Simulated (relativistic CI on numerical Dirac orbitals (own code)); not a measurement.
## Fl⁵³⁺: sensitivity of the levels to the model

Base calculation: Dirac-Coulomb-Breit CI, orbitals from a KLI potential per configuration, model QED (radiative potential, 1s self-energy scaled to tabulated hydrogen-like ionisation energies up to Z = 110 and extrapolated), unscaled Slater integrals.

CI space (outside the closed core [Kr]): 4d¹⁰4f¹⁴5s, 4d¹⁰4f¹⁴5p, 4d¹⁰4f¹⁴5d, 4d¹⁰4f¹³5s², 4d¹⁰4f¹⁴5f, 4d¹⁰4f¹⁴5g, 4d¹⁰4f¹³5s5p, 4d⁹4f¹⁴5s², 4d¹⁰4f¹⁴6s, 4d¹⁰4f¹³5s5d, 4d¹⁰4f¹⁴6p, 4d¹⁰4f¹³5s5f, 4d⁹4f¹⁴5s5p, 4d¹⁰4f¹⁴6d, 4d¹⁰4f¹³5s6s, 4d¹⁰4f¹⁴6f, 4d¹⁰4f¹³5s5g. Double excitations out of closed p, d and f shells are left out; levels of such configurations are missing from the list, as are those of other unlisted configurations, and high levels can miss mixing partners.

Variants: (1) QED terms removed. Shifts of the energy above 4d¹⁰4f¹⁴5s ²S1/2, in eV, for the lowest level and the first level of each name with at least 55 % of one term (blank where a level changes its place among those of its configuration and J or its character, or is not in the variant):

```tsv
Level	Base	Δ(1)
4d¹⁰4f¹⁴5s ²S1/2	0.00	0.00
4d¹⁰4f¹⁴5p ²P°1/2	117.97	+1.94
4d¹⁰4f¹³5s² ²F°7/2	415.50	-2.86
4d¹⁰4f¹⁴5p ²P°3/2	434.26	+2.01
4d¹⁰4f¹³5s² ²F°5/2	457.15	-3.00
4d¹⁰4f¹³5s5p ⁴G5/2	562.32	-1.09
4d¹⁰4f¹⁴5d ²D3/2	612.17	+2.67
4d¹⁰4f¹⁴5d ²D5/2	665.11	+2.58
4d¹⁰4f¹³5s5p ⁴G11/2	839.21	-0.87
4d¹⁰4f¹³5s5p ²D3/2	841.55	-0.88
4d¹⁰4f¹³5s5p ⁴F9/2	843.47	-0.87
4d¹⁰4f¹³5s5p ⁴D1/2	879.21	-1.01
4d¹⁰4f¹⁴5f ²F°5/2	879.71	+2.72
4d¹⁰4f¹³5s5p ⁴D3/2	881.61	-1.01
4d¹⁰4f¹⁴5f ²F°7/2	894.85	+2.67
4d¹⁰4f¹³5s5p ²F5/2	900.15	-1.01
4d⁹4f¹⁴5s² ²D5/2	966.16	-2.66
4d¹⁰4f¹³5s5d ⁴P°5/2	1018.18	-0.24
4d¹⁰4f¹⁴6s ²S1/2	1044.85	+1.33
4d¹⁰4f¹³5s5d ⁴H°7/2	1064.68	-0.34
4d¹⁰4f¹³5s5d ⁴H°13/2	1075.38	-0.30
4d¹⁰4f¹³5s5d ²D°3/2	1077.96	-0.34
```

At this charge energies of transitions that change n are usually good to better than 1 %, and those within a shell (Δn = 0) to a few per cent.

Ionisation energy from the two ground configurations alone: base 2759.01 eV; QED terms removed 2761.65 eV.

LS names give the leading component of a level, which can be under half, so a name can repeat, a term be missing and a line seem to break the LS rules.

Timing: of two timed runs behind this, the shorter took 1 s of wall time and the longer 1.3 s, on one thread of Arm Neoverse V1. The hosts were shared with other jobs.
